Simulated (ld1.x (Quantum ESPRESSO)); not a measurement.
Configuration tests for Li (ultrasoft)

Li (Z = 3), ultrasoft, made with ld1.x (Quantum ESPRESSO) 7.5 (PBE, scalar-relativistic). Core none, reference 1s2 2s0.5 2p0 (charge +0.5). Waves: 1s (bound): rcut 1.00, rcutus 1.10 bohr; 2s (bound): rcut 1.00, rcutus 1.10 bohr; 2p (bound, empty): rcut 4.30, rcutus 4.55 bohr; 2p channel at 0.55 Ry: rcut 4.30, rcutus 4.55 bohr; 3d channel at 0.25 Ry: rc 3.85 bohr. Local part: the d channel. Core correction: none. Augmentation charge: PSQ, inside the norm-conserving radii.

Energies are relative to the spin-unpolarised reference configuration 1s2 2s0.5 2p0; without spin polarisation the order of configurations can differ from experiment. Not all tests gave a result: 1 of 4 tests not solved or not reliable. Left out of the table: 1s2 2s0 2p0 (solver errors, printed error -71.6 eV).

```json
{"valence configuration": "1s2 2s1 2p0", "charge": "0", "ΔE all-electron (eV)": "-2.049", "error AE − PS (meV)": "+0.2"}
{"valence configuration": "1s2 2s0 2p1", "charge": "0", "ΔE all-electron (eV)": "-0.262", "error AE − PS (meV)": "+7.9"}
{"valence configuration": "1s1 2s1 2p0", "charge": "+1", "ΔE all-electron (eV)": "66.359", "error AE − PS (meV)": "+939"}
```

Cost: the calculation behind this needed 0.96 s of wall time on one thread (processor not recorded).
